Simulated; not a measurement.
`OC(S)SS` and `OC(S)O[SiH3]` differ in one atom or group.

PBE0-D4/def2-TZVP geometries, multiplicity 1. Each molecule was computed in one conformer, which needn't be the lowest.

```tsv
property	`OC(S)SS`
zero-point energy (PBE0-D4/def2-TZVP) / kJ/mol	139.5
HOMO energy (ωB97M-V/def2-TZVPP) / eV	-9.41
LUMO energy (PBE0/def2-TZVPP) / eV	-0.95
HOMO energy (B3LYP/def2-TZVPP) / eV	-6.97
HOMO–LUMO gap (PBE/def2-TZVPP) / eV	3.99
size of the dipole moment (PBE/def2-TZVPP) / D	1.34
```

(1) Give the same properties after the change, and the shifts. (Estimate.)

Answers

(1) The calculation gave: 
| property | `OC(S)O[SiH3]` | shift |
| --- | --- | --- |
| zero-point energy (PBE0-D4/def2-TZVP) / kJ/mol | 187.9 | 48.4 |
| HOMO energy (ωB97M-V/def2-TZVPP) / eV | -9.72 | -0.31 |
| LUMO energy (PBE0/def2-TZVPP) / eV | 0.08 | 1.03 |
| HOMO energy (B3LYP/def2-TZVPP) / eV | -7.21 | -0.24 |
| HOMO–LUMO gap (PBE/def2-TZVPP) / eV | 5.34 | 1.35 |
| size of the dipole moment (PBE/def2-TZVPP) / D | 1.23 | -0.11 |

With PBE0 the HOMO falls by 0.25 eV and the LUMO rises by 1.03 eV, so the gap widens by about 1.28 eV. PBE moves the HOMO by -0.25 eV and ωB97M-V by -0.31 eV. The zero-point energy changes by 48.4 kJ/mol with +6 modes. Dipoles are sizes alone; their direction can turn.

Positive LUMOs are unbound, so they and the gaps depend on the basis.

B3LYP here is the variant with VWN-RPA as its local correlation; programs differ in this.

Wall-clock times of runs on species here (9 to 11 atoms): PBE0-D4/def2-TZVPP single point (2 runs), 3.4 to 3.6 s each; B97M-V/def2-TZVPP single point (2 runs), 7 to 9 s each; wB97M-V/def2-TZVPP single point (2 runs), 10 to 12 s each; PBE0-D4/def2-TZVP relaxation (2 runs), 37 to 39 s each; PBE0-D4/def2-TZVP vibrational analysis (2 runs), 2.4 to 2.9 min each. They ran on 4 threads of Arm Neoverse V2 or virtual AMD Turin. The hosts were shared, and the program was a development build.
